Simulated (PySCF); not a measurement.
A species of formula C6H7Cl3OZr has this rotational fingerprint, computed with PySCF, PBE0-D3(BJ)/def2-SVP geometry optimisation, gas phase, def2 core potentials past Kr:

- Rotational constants: A = 771.1, B = 456.0, C = 438.7 MHz
- Dipole components: |μa| = 2.72 D, |μb| = 3.51 D, |μc| = 1.15 D
- Inertial defect: -611.63 u·Å²
- κ: -0.90

Question: Which candidate fits, each taken in the one conformer that was computed?
A. `CO[c-]12->[Zr+]345([Cl])([Cl])([Cl])<-[cH]([cH]->3[cH]->41)[cH]->52` (Zr(C5H4OMe)Cl3)
B. Zr(C5H4CH2OH)Cl3 (`OC[c-]12->[Zr+]345([Cl])([Cl])([Cl])<-[cH]([cH]->3[cH]->41)[cH]->52`)

Answer: B. It is OC[c-]12->[Zr+]345([Cl])([Cl])([Cl])<-[cH]([cH]->3[cH]->41)[cH]->52, an asymmetric top, point group C1. The candidates at the same level (rigid rotor, commonest isotopes):

| SMILES | A (MHz) | B (MHz) | C (MHz) | μa (D) | μb (D) | μc (D) | Δ (u·Å²) | point group | rotor |
| --- | --- | --- | --- | --- | --- | --- | --- | --- | --- |
| CO[c-]12->[Zr+]345([Cl])([Cl])([Cl])<-[cH]([cH]->3[cH]->41)[cH]->52 | 756.9 | 497.6 | 476.1 | 3.73 | 2.43 | 1.63 | -621.75 | C1 | asymmetric top |
| OC[c-]12->[Zr+]345([Cl])([Cl])([Cl])<-[cH]([cH]->3[cH]->41)[cH]->52 | 771.1 | 456.0 | 438.7 | 2.72 | 3.51 | 1.15 | -611.63 | C1 | asymmetric top |

`CO[c-]12->[Zr+]345([Cl])([Cl])([Cl])<-[cH]([cH]->3[cH]->41)[cH]->52` has B 9 % too high. No structure here is proved a minimum.

Of two timed runs behind this (PBE0-D3(BJ)/def2-SVP geometry optimisation; inputs of 18 atoms), the shorter took 18 min of wall time and the longer 19 min, on one thread of Intel Xeon at 2.5 GHz. The hosts were shared, so the times are rough.
